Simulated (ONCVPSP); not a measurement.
**Pseudopotential generation for Ta (Z = 73): ONCV, LDA (Perdew-Wang 92), scalar-relativistic.**

ONCVPSP 4.0.1 was run on this input:

```
# ATOM AND REFERENCE CONFIGURATION
# atsym  z   nc   nv     iexc    psfile
  Ta 73.00   11    3  -001012      upf
#
#   n    l    f
    1    0    2.00
    2    0    2.00
    2    1    6.00
    3    0    2.00
    3    1    6.00
    3    2   10.00
    4    0    2.00
    4    1    6.00
    4    2   10.00
    4    3   14.00
    5    0    2.00
    5    1    6.00
    5    2    3.00
    6    0    2.00
#
# PSEUDOPOTENTIAL AND OPTIMIZATION
# lmax
    2
#
#   l,   rc,      ep,       ncon, nbas, qcut
    0    2.85    0.00    5    9    2.60
    1    2.05    0.00    3    6    5.40
    2    1.75    0.00    4    9    5.70
#
# LOCAL POTENTIAL
# lloc, lpopt,  rc(5),   dvloc0
    2    5    1.75    0.00
#
# VANDERBILT-KLEINMAN-BYLANDER PROJECTORs
# l, nproj, debl
    0    2    1.60
    1    2    3.30
    2    0    0.30
#
# MODEL CORE CHARGE
# icmod, fcfact, rcfact
    3    3.25    1.75
#
# LOG DERIVATIVE ANALYSIS
# epsh1, epsh2, depsh
   -3.00    5.00    0.02
#
# OUTPUT GRID
# rlmax, drl
    6.00    0.01
#
# TEST CONFIGURATIONS
# ncnf
    4
# nvcnf
#   n    l    f
    3
    5    1    6.00
    5    2    3.00
    6    0    1.00
#
    3
    5    1    6.00
    5    2    3.00
    6    0    0.00
#
    3
    5    1    6.00
    5    2    2.00
    6    0    0.00
#
    4
    5    1    6.00
    5    2    3.00
    6    0    1.00
    6    1    1.00
#
```

Command:

```bash
oncvpsp.x < Ta.dat > Ta.out
```

Resulting log (shortened: citation, most of the input echo, consistency checks and plot data are left out):

```
ONCVPSP  (Optimized Norm-Conservinng Vanderbilt PSeudopotential)
scalar-relativistic version 4.0.1

#   n    l    f        energy (Ha)
    1    0    2.00    -2.4737703E+03
    2    0    2.00    -4.2506209E+02
    2    1    6.00    -3.7263265E+02
    3    0    2.00    -9.7354838E+01
    3    1    6.00    -8.1763684E+01
    3    2   10.00    -6.3541866E+01
    4    0    2.00    -1.9824077E+01
    4    1    6.00    -1.4707383E+01
    4    2   10.00    -8.1583744E+00
    4    3   14.00    -9.1612882E-01
    5    0    2.00    -2.6898249E+00
    5    1    6.00    -1.4538906E+00
    5    2    3.00    -1.3900802E-01
    6    0    2.00    -2.0626629E-01

Reference configufation results
  iterations    28
  all-electron total energy (Ha)   -1.55953442D+04

Begin loop to  construct optimized pseudo wave functions
and semi-local pseudopoentials for all angular momenta

   Wellstate for l =  0  n =  8
     eigenvalue =   1.3937
     asymptotic potential =   1.8937
     half-point radius =  5.3104

Calculating optimized projector #   1

 for l=   0

    Fraction of norm inside rc  0.399075
    Optimizing pswf for qcut=   2.60 a_B^-1,  ecut=   3.38 Ha
    Residual kinetic energy error=  4.97D-04 Ha
 ERROR pspot:  first pseudo wave function has node,          program will stop
 ERROR pspot: try changing psp parameters for this l
```

The run stopped because the optimised pseudo-wave of the first projector has a node, so the radial equation cannot be inverted for a potential.

The run took about 0.45 s on one core of a shared server CPU.
